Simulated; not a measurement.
The gradient vanishes at this geometry of [BFH]+ (point group C∞v).

```xyz
3

B     -0.0303    -0.0006    -0.0004
F      1.2344     0.0274     0.0137
H     -1.2041    -0.0268    -0.0134
```
Charge +1, spin multiplicity 1.

**Question.** A frequency calculation with frozen-core MP2/6-31G, restricted follows. What does it show?

**Answer.** Minimum. Harmonic wavenumbers (cm⁻¹): 725, 725, 1482, 2932.
